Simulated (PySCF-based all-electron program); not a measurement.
The numbers below are computed, except where a source is named.
Forces on C3CoNO4, singlet in several shapes

Method: all-electron DFT (in-house code on PySCF), basis-limit composite values; Koelling–Harmon scalar relativity, no spin–orbit coupling, spin-restricted. Forces are good to about 0.024 eV/Å. Atoms are numbered as listed.

Shape A:

```xyz
9

Co    0.0000    0.0000    0.0000
N     0.0000    0.0000    1.6550
O     0.0000    0.0000    2.8160
C     1.4479    0.0000   -0.7125
C    -0.8044    1.3933   -0.7916
C    -0.8044   -1.3933   -0.7916
O     2.4815    0.0000   -1.2211
O    -1.3212    2.2884   -1.3002
O    -1.3212   -2.2884   -1.3002
```

PBE forces:

| atom | Fx | Fy | Fz (eV/Å) |
| --- | --- | --- | --- |
| Co1 | -4.230 | 0.000 | 2.109 |
| N2 | -0.328 | 0.000 | 0.244 |
| O3 | 0.173 | 0.000 | -0.025 |
| C4 | 3.978 | 0.000 | -2.058 |
| C5 | -0.293 | 0.221 | -0.087 |
| C6 | -0.293 | -0.221 | -0.087 |
| O7 | 0.644 | 0.000 | -0.251 |
| O8 | 0.175 | -0.155 | 0.078 |
| O9 | 0.175 | 0.155 | 0.078 |

(1) What forces does r2SCAN give in shape A?

Shape B:

| atom | x (Å) | y (Å) | z (Å) |
| --- | --- | --- | --- |
| Co | 0.0000 | 0.0000 | 0.0000 |
| N | 0.0000 | 0.0000 | 1.4895 |
| O | 0.0000 | 0.0000 | 2.6505 |
| C | 1.6088 | 0.0000 | -0.7916 |
| C | -0.8044 | 1.3933 | -0.7916 |
| C | -0.8044 | -1.3933 | -0.7916 |
| O | 2.6424 | 0.0000 | -1.3002 |
| O | -1.3212 | 2.2884 | -1.3002 |
| O | -1.3212 | -2.2884 | -1.3002 |

Against shape A, Co1–N2 goes from 1.655 to 1.490 Å, Co1–C4 goes from 1.614 to 1.793 Å.

PBE forces:

```
atom      Fx      Fy  Fz (eV/Å)
 Co1   0.000   0.000     -7.480
  N2   0.000   0.000      7.670
  O3   0.000   0.000      0.613
  C4   0.286   0.000     -0.486
  C5  -0.143   0.248     -0.486
  C6  -0.143  -0.248     -0.486
  O7  -0.132   0.000      0.218
  O8   0.066  -0.114      0.218
  O9   0.066   0.114      0.218
```

(2) What forces does r2SCAN give in shape B?

Results:

(1) The forces move by 0.860 eV/Å (r.m.s. over the atoms) from PBE.

| atom | Fx | Fy | Fz (eV/Å) |
| --- | --- | --- | --- |
| Co1 | -4.143 | 0.000 | 2.230 |
| N2 | -0.358 | 0.000 | 0.675 |
| O3 | 0.185 | 0.000 | -1.022 |
| C4 | 4.653 | 0.000 | -2.345 |
| C5 | -0.691 | 0.885 | -0.418 |
| C6 | -0.691 | -0.885 | -0.418 |
| O7 | -0.300 | 0.000 | 0.200 |
| O8 | 0.673 | -1.009 | 0.549 |
| O9 | 0.673 | 1.009 | 0.549 |

(2) The forces move by 0.856 eV/Å (r.m.s. over the atoms) from PBE.

```csv
atom,Fx,Fy,Fz (eV/Å)
Co1,0.000,0.000,-7.219
N2,0.000,0.000,7.969
O3,0.000,0.000,-0.318
C4,1.034,0.000,-0.837
C5,-0.517,0.895,-0.837
C6,-0.517,-0.895,-0.837
O7,-1.105,0.000,0.693
O8,0.553,-0.957,0.693
O9,0.553,0.957,0.693
```
